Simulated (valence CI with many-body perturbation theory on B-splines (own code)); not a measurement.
**Level structure of Fr⁵⁺**

Calculated by configuration interaction combined with many-body perturbation theory (CI+MBPT): four valence electrons over a frozen Dirac-Fock core [Xe] 4f14 5d10, a basis of 11 s, 11 p, 9 d, 7 f, 5 g, 2 h, 1 i functions for each j, with the one-electron correlation potential Σ1 (screened to all orders), the two-electron term Σ2, the three-electron term Σ3, Breit, model QED; selected single and double excitations, second order for the rest, scaled by the run's own slope (own B-spline code, finite nucleus).

With an open or low-lying f shell, different configurations can be misplaced against each other by up to about 5,000 cm⁻¹. No measured levels were compared; by estimate levels hold to about 250 cm⁻¹ or 0.2 % of their energy and the worst to 1 %, as in measured heavy ions of charge 2 to 7; those with d or f electrons hold less well. Core correlation moves these levels by up to 16000 cm⁻¹, and in measured spectra 5 to 20 % of such shifts remained as error; rates that hang on mixing are uncertain with them. The list stops below the first excitations out of the core.

Levels 1 to 45 of 52, with energies above the lowest level, (6s^2 6p1/2^2) J=0. "Leading %" is the weight of the configuration and term that name the level; weights of strongly mixed levels are sums over their largest components and can fall short. In the jj column 3d3/2^4 stands for four electrons in 3d with j = 3/2.

```csv
No.,Configuration,Term,J,E (cm⁻¹),Leading %,Second component,g,Leading jj
1,6s2 6p2,3P,0,0.0,75,23 % 6s2 6p2 1S,,6s^2 6p1/2^2 (97 %)
2,6s2 6p2,3P,1,43058,98,,1.501,6s^2 6p1/2 6p3/2 (98 %)
3,6s2 6p2,1D,2,48924,57,41 % 6s2 6p2 3P,1.210,6s^2 6p1/2 6p3/2 (97 %)
4,6s2 6p2,3P,2,97135,57,41 % 6s2 6p2 1D,1.291,6s^2 6p3/2^2 (96 %)
5,6s2 6p2,1S,0,112240,74,23 % 6s2 6p2 3P,,6s^2 6p3/2^2 (96 %)
6,6s 6p3,5S°,2,154130,52,32 % 6s 6p3 3P°,1.708,6s 6p1/2^2 6p3/2 (85 %)
7,6s 6p3,3D°,1,172890,49,20 % 6s 6p3 3P°,0.908,6s 6p1/2^2 6p3/2 (78 %)
8,6s 6p3,3D°,2,192640,41,31 % 6s 6p3 5S°,1.452,6s 6p1/2 6p3/2^2 (74 %)
9,6s2 6p 6d,3F°,2,196400,63,24 % 6s2 6p 6d 1D°,0.809,6s^2 6p1/2 6d3/2 (91 %)
10,5f 6s2 6p,3G,3,197130,68,23 % 5f 6s2 6p 1F,0.833,5f5/2 6s^2 6p1/2 (97 %)
11,6s 6p3,3D°,3,202330,60,18 % 6s2 6p 6d 3D°,1.280,6s 6p1/2 6p3/2^2 (60 %)
12,5f 6s2 6p,3D,3,203040,43,35 % 5f 6s2 6p 3F,1.169,5f7/2 6s^2 6p1/2 (96 %)
13,5f 6s2 6p,3G,4,204960,49,30 % 5f 6s2 6p 3F,1.101,5f7/2 6s^2 6p1/2 (95 %)
14,5f 6s2 6p,3F,2,205650,58,20 % 5f 6s2 6p 3D,0.835,5f5/2 6s^2 6p1/2 (94 %)
15,6s2 6p 6d,3D°,1,212960,49,17 % 6s2 6p 6d 1P°,0.957,6s^2 6p1/2 6d3/2 (73 %)
16,6s2 6p 6d,3P°,2,216400,28,23 % 6s 6p3 3D°,1.171,6s^2 6p1/2 6d5/2 (61 %)
17,6s2 6p 6d,3F°,3,216530,50,30 % 6s 6p3 3D°,1.163,6s^2 6p1/2 6d5/2 (59 %)
18,6s 6p3,3P°,0,217530,88,7 % 6s2 6p 6d 3P°,,6s 6p1/2 6p3/2^2 (88 %)
19,6s 6p3,3P°,1,224070,40,24 % 6s 6p3 3D°,1.219,6s 6p1/2 6p3/2^2 (70 %)
20,6s 6p3,1D°,2,228770,45,14 % 6s2 6p 6d 3D°,1.176,6s 6p1/2 6p3/2^2 (56 %)
21,6s2 6p 7s,3P°,1,230710,32,22 % 6s 6p3 3S°,1.357,6s^2 6p1/2 7s (48 %)
22,6s2 6p 7s,3P°,0,232860,94,,,6s^2 6p1/2 7s (94 %)
23,6s2 6p 7s,3P°,1,236750,31,19 % 6s 6p3 3S°,1.406,6s 6p1/2 6p3/2^2 (46 %)
24,5f 6s2 6p,1F,3,246410,43,27 % 5f 6s2 6p 3F,0.957,5f5/2 6s^2 6p3/2 (84 %)
25,5f 6s2 6p,3F,4,249050,58,39 % 5f 6s2 6p 3G,1.170,5f7/2 6s^2 6p3/2 (58 %)
26,5f 6s2 6p,3G,5,250310,97,,1.200,5f7/2 6s^2 6p3/2 (97 %)
27,6s2 6p 6d,3P°,2,252120,30,28 % 6s2 6p 6d 1D°,1.306,6s^2 6p3/2 6d5/2 (62 %)
28,5f 6s2 6p,3D,3,252740,52,30 % 5f 6s2 6p 3F,1.206,5f7/2 6s^2 6p3/2 (83 %)
29,5f 6s2 6p,3D,2,253340,58,33 % 5f 6s2 6p 3F,0.984,5f5/2 6s^2 6p3/2 (93 %)
30,6s2 6p 6d,3F°,4,255180,97,,1.250,6s^2 6p3/2 6d5/2 (97 %)
31,5f 6s2 6p,3D,1,256300,97,,0.499,5f5/2 6s^2 6p3/2 (97 %)
32,6s2 6p 6d,3D°,2,259130,45,18 % 6s2 6p 6d 1D°,1.078,6s^2 6p3/2 6d3/2 (78 %)
33,6s2 6p 6d,3D°,3,259410,41,32 % 6s2 6p 6d 3F°,1.182,6s^2 6p3/2 6d3/2 (73 %)
34,6s2 6p 6d,3P°,1,260190,44,31 % 6s2 6p 6d 3D°,1.130,6s^2 6p3/2 6d3/2 (81 %)
35,5f 6s2 6p,1G,4,261440,77,10 % 5f 6s2 6p 3G,1.029,5f5/2 6s^2 6p3/2 (56 %)
36,6s2 6p 6d,3P°,0,262240,89,7 % 6s 6p3 3P°,,6s^2 6p3/2 6d3/2 (89 %)
37,5f 6s2 6p,1D,2,264810,70,19 % 5f 6s2 6p 3D,1.013,5f7/2 6s^2 6p3/2 (91 %)
38,6s2 6p 6d,1P°,1,272790,40,26 % 6s2 6p 6d 3P°,1.236,6s^2 6p3/2 6d5/2 (66 %)
39,6s2 6p 7p,3D,1,273080,70,24 % 6s2 6p 7p 1P,0.671,6s^2 6p1/2 7p1/2 (97 %)
40,6s2 6p 6d,1F°,3,274330,58,33 % 6s2 6p 6d 3D°,1.126,6s^2 6p3/2 6d5/2 (75 %)
41,6s2 6p 7p,3P,0,279470,72,25 % 6s2 6p 7p 1S,,6s^2 6p1/2 7p1/2 (96 %)
42,6s 6p3,3P°,2,279580,26,18 % 6s 6p3 1D°,1.325,6s 6p3/2^3 (48 %)
43,6s2 6p 7s,3P°,2,285350,87,,1.478,6s^2 6p3/2 7s (87 %)
44,6s2 6p 7s,1P°,1,290510,52,21 % 6s2 6p 7s 3P°,1.189,6s^2 6p3/2 7s (73 %)
45,6s2 6p 7p,3P,1,291200,49,25 % 6s2 6p 7p 3S,1.462,6s^2 6p1/2 7p3/2 (96 %)
```

The ionisation energy to 6s2 6p 2P°_1/2 of the next ion comes out as 68.11 eV (NIST: 67 ± 2 eV (theoretical)). All 52 levels together are meant to be complete up to 321620 cm⁻¹.

Run time: the calculation behind this needed 8.2 min of wall time on one thread of Intel Xeon at 2.3 GHz. The host was shared with other jobs.
